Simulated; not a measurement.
Po41+, 43 electrons, occupied as [Kr] 4d7 (the NIST ground configuration). Method: scalar-relativistic Kohn-Sham, PBE, spin-unpolarised, spherical densities, point nucleus; computed with a radial shooting solver on a logarithmic mesh with Libxc functionals.

Normalised radial functions P(r) = r R(r), r in bohr:

```
   r/bohr * 3p, o 4d (the largest magnitude, 2.64, reaches the edge; | marks zero, & curves that meet)
 0.001287                             &
 0.001663                             &
 0.002148                             o*
 0.002797                             o*
 0.003613                             o*
 0.004668                             o *
 0.006029                             o  *
 0.007788                             o   *
  0.01006                             o     *
    0.013                             o       *
  0.01679                             |o        *
  0.02169                             |o           *
  0.02801                             | o             *
  0.03648                             |   o           *
  0.04712                             |     o       *
  0.06086                             |      * o
  0.07862                         *   |          o
   0.1016             *               |           o
   0.1312    *                        |         o
   0.1695  *                          | o
   0.2189        *            o       |
   0.2828            o     *          |
   0.3653          o              *   |
   0.4718               o            *|
   0.6144                      o      *
   0.7936                           o *
    1.025                             &
    1.324                             &
    1.711                             &
```

3p: eigenvalue -5180.4 eV, 1 radial node at r = 0.0724 bohr, <r> = 0.169 bohr, 90 % of the charge inside 0.253 bohr. 4d: eigenvalue -2038.4 eV, 1 radial node at r = 0.180 bohr, <r> = 0.358 bohr, 90 % of the charge inside 0.522 bohr.

Run time: the calculation behind this took 0.11 s (wall time) on one thread (processor not recorded).
